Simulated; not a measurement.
`C[CH2][Zn][Cl]` + HCl → `[Cl][Zn][Cl]` + `CC` at 500 K and 1 bar (ligand exchange at a Zn–C bond).

Gas-phase electronic energies from the program, PBE0-D4/def2-TZVP geometries. CCSD(T)/CBS is the MP2 limit (def2-TZVPP, def2-QZVPP) plus CCSD(T) − MP2 in def2-TZVPP, frozen cores. This one scheme is used for every species. Scalar relativity is left out up to krypton. One conformer a species, not always the lowest.

```json
{"species": "`C[CH2][Zn][Cl]`", "CCSD(T)/CBS energy (Eh)": "-2317.32947", "H − E (kJ/mol)": "212.2", "S (J/(mol·K))": "387.0"}
{"species": "HCl", "CCSD(T)/CBS energy (Eh)": "-460.38127", "H − E (kJ/mol)": "32.5", "S (J/(mol·K))": "201.9"}
{"species": "`[Cl][Zn][Cl]`", "CCSD(T)/CBS energy (Eh)": "-2698.04832", "H − E (kJ/mol)": "32.3", "S (J/(mol·K))": "307.1"}
{"species": "`CC`", "CCSD(T)/CBS energy (Eh)": "-79.71954", "H − E (kJ/mol)": "220.5", "S (J/(mol·K))": "259.9"}
```

H − E and S are ideal-gas, rigid-rotor, harmonic terms from PBE0-D4/def2-TZVP, for one conformer and one mirror image of each species. 1 Eh = 2625.50 kJ/mol, R = 8.31446 J/(mol·K).

Task: By hand: ΔE, ΔH, ΔS and ΔG.

Result: ΔE = (-2698.04832) + (-79.71954) − (-2317.32947) − (-460.38127) = -0.05712 Eh = -150.0 kJ/mol. Δ(H − E) = 32.3 + 220.5 − 212.2 − 32.5 = 8.1, so ΔH = -141.9 kJ/mol. ΔS = 307.1 + 259.9 − 387.0 − 201.9 = -21.9 J/(mol·K). ΔG = -141.9 − 500 × (-21.9)/1000 = -131.0 kJ/mol.

Task: By hand: the equilibrium constant, and the temperature at which ΔG would vanish if ΔH and ΔS stayed fixed.

Result: log₁₀ K = −ΔG/(RT ln 10) = 13.7. ΔG = 0 at ΔH/ΔS = 6479 K, far beyond where these terms or the molecules hold.

ΔH outweighs TΔS. A doubt of 5 kJ/mol in ΔE shifts log₁₀ K by 0.5 here. Other conformers and mirror images would add mixing entropy, several J/(mol·K) or more a flexible species. These are equilibria of isolated gas molecules and say nothing of rates. Largest T1 diagnostic: 0.013 (customary marks: 0.02 for closed shells, 0.045 for open ones).

Wall times of runs on species here (2 to 9 atoms): PBE0-D4/def2-TZVPP single point (4 runs), 0.2 to 2.5 s each on 2 to 4 threads; CCSD(T)/def2-TZVPP single point (2 runs), 0.25 to 6 s each on 2 threads; PBE0-D4/def2-TZVP relaxation (4 runs), 0.65 to 12 s each on 2 to 4 threads; PBE0-D4/def2-TZVP vibrational analysis (4 runs), 1.5 s to 1.7 min each on 2 to 4 threads; CCSD(T)/def2-QZVPP single point (2 runs), 0.95 s to 4.8 min each on 2 threads. The processor was Arm Neoverse V2 (where recorded). Some hosts were shared with other jobs. The program was a development build.
